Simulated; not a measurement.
Consider the formal exchange of groups at a C–C bond: `C[CH](C)[AlH][OH]` + `Cl[SiH2][SnH3]` → `[CH3][SnH2][SiH2]Cl` + `C[CH2][AlH][OH]`.

Gas-phase electronic energies from the program, PBE0-D4/def2-TZVP geometries. CCSD(T)/CBS is the MP2 limit (def2-TZVPP, def2-QZVPP) plus CCSD(T) − MP2 in def2-TZVPP, frozen cores. Elements past krypton have def2 core potentials. For Sn outer-core shells are correlated without core-valence functions, which leaves a few kJ/mol of doubt a bond. One conformer a species, not always the lowest.

| species | CCSD(T)/CBS(def2) energy (Eh) |
| --- | --- |
| `C[CH](C)[AlH][OH]` | -436.82132 |
| `Cl[SiH2][SnH3]` | -965.91563 |
| `[CH3][SnH2][SiH2]Cl` | -1005.18836 |
| `C[CH2][AlH][OH]` | -397.56357 |

(1) Work out ΔE.

Largest T1 diagnostic among the species: 0.012.

Results:

(1) ΔE = (-1005.18836) + (-397.56357) − (-436.82132) − (-965.91563) = -0.01498 Eh = -39.3 kJ/mol.

In def2-TZVPP, CCSD(T) changes the Hartree–Fock value by −3.8 kJ/mol (the triples alone add −0.7 kJ/mol) and MP2 changes it by −7.9 kJ/mol.

Wall times of runs on species here (8 to 14 atoms): PBE0-D4/def2-TZVPP single point (4 runs), 2.2 to 3.8 s each; CCSD(T)/def2-TZVPP single point (4 runs), 38 s to 3.6 min each. They ran on 2 to 4 threads of AMD EPYC 7B13 or Arm Neoverse V1 (where recorded). Some hosts were shared, and the program was a development build.
